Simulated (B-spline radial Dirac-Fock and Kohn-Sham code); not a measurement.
## Core and valence levels of Md³⁵⁺

System: the Md³⁵⁺ ion in the configuration [Kr] 4d10 4f14 5s2 5p4; nuclear rms radius 5.8921 fm (A = 258).

The computed values come from an atomic code on a B-spline grid: relaxed Dirac-Fock hole states (ΔSCF) with Breit and QED corrections and a finite nucleus. Electron correlation is not included. Energies are counted from the vacuum level. Subshells whose hole state is unreliable or did not converge are left out.

All terms are in eV, carry their sign (relaxation lowers the binding energy) and add up to the binding energy; ⟨r⟩ is the mean radius of the orbital in the initial state.

```
subshell  −ε (Koopmans)  relaxation    Gaunt  retardation      QED  binding energy  ⟨r⟩ (bohr)
      1s       147815.8      -96.13  -741.81        72.39  -358.97        146691.3       0.012
      2s        29761.3      -50.64   -95.72         7.80   -63.35         29559.3       0.049
   2p1/2        28812.8      -57.14  -159.19        13.72    -8.21         28602.0       0.039
   2p3/2        22646.2      -49.05   -95.34        23.95    -8.98         22516.8       0.050
      3s         8641.5      -23.07   -20.43         1.81   -14.86          8584.9       0.127
   3p1/2         8207.3      -24.82   -33.16         2.33    -2.39          8149.3       0.119
   3p3/2         6734.6      -20.72   -19.49         5.13    -2.54          6697.0       0.139
   3d3/2         6068.3      -24.44   -15.02         1.59     0.93          6031.4       0.119
   3d5/2         5789.1      -23.13   -10.82         1.72     0.27          5757.2       0.125
      4s         3140.1       -5.91    -5.57         0.54    -4.15          3125.0       0.272
   4p1/2         2936.1       -6.15    -8.82         0.64    -0.58          2921.2       0.269
   4d3/2         2203.5       -5.06    -3.27         0.34     0.28          2195.8       0.298
   4d5/2         2129.2       -4.60    -2.20         0.39     0.11          2122.9       0.308
   4f5/2         1714.0       -5.63    -0.83         0.01     0.29          1707.9       0.288
   4f7/2         1693.1       -5.37    -0.32         0.02     0.21          1687.7       0.293
      5s         1466.9       -0.70    -1.87         0.19    -1.33          1463.2       0.522
      5p         1287.2       -0.58    -2.01         0.39    -0.20          1284.8       0.584
```

For the deepest level, K (1s), the Breit terms make up -0.456 % of the binding energy, QED -0.245 % and orbital relaxation -0.066 %.

Spin-orbit splittings: 2p 6085.2 eV, 3p 1452.3 eV, 3d 274.2 eV, 4d 72.92 eV, 4f 20.17 eV.

Going to the tabulated ground configuration of the next ion removes an electron from O2,3 (5p), computed at 1284.8 eV. NIST lists 1250 ± 60 eV as the ionisation energy of this species (theoretical), -34.81 eV from the computed value, within the stated uncertainty.
